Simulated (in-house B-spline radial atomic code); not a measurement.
RPA and G0W0 for No2+, [Rn] 5f14, as one setting changes: the radius of a hard wall (bohr). Start: PBE. A dash marks a level of low quasi-particle weight. Computed with a B-spline radial code for spherical atoms: all electrons, scalar-relativistic (spin-free one-electron X2C), finite nucleus, each spin shell either full or empty, empty states to l = 9 with an (l + 1/2)⁻⁴ tail; G0W0 by contour deformation at full frequency.

Without the two-electron picture change, the correlation of inner shells comes somewhat too large for so heavy an element.

| radius of a hard wall (bohr) | mean-field level (eV) | G0W0 level (eV) | RPA correlation (Eh) |
| --- | --- | --- | --- |
| 2 | 20.902 | 5f 9.061 | -9.8231 |
| 2.5 | -4.587 | 5f -14.732 | -9.8477 |
| 3 | -14.315 | 5f -23.386 | -9.8586 |
| 3.5 | ? | ? | ? |
| 4 | -19.720 | 5f -27.637 | -9.8625 |
| 5 | -20.573 | 5f -28.032 | -9.8612 |
| 6 | -20.704 | 5f -28.003 | -9.8593 |
| 8 | ? | ? | ? |
| 12 | -20.727 | 5f -27.956 | -9.8539 |

(1) What belongs in the row for 3.5?

(2) What belongs in the row for 8?

## Answers

(1) mean-field level (eV): -18.178; G0W0 level (eV): 5f -26.548; RPA correlation (Eh): -9.8618.

(2) mean-field level (eV): -20.726; G0W0 level (eV): 5f -27.962; RPA correlation (Eh): -9.8565.

Run times: 9 timed runs behind this took 4.8 to 7.8 s of wall time each (median 6 s), on one thread of Arm Neoverse V2. The hosts were shared with other jobs, which can slow a run.
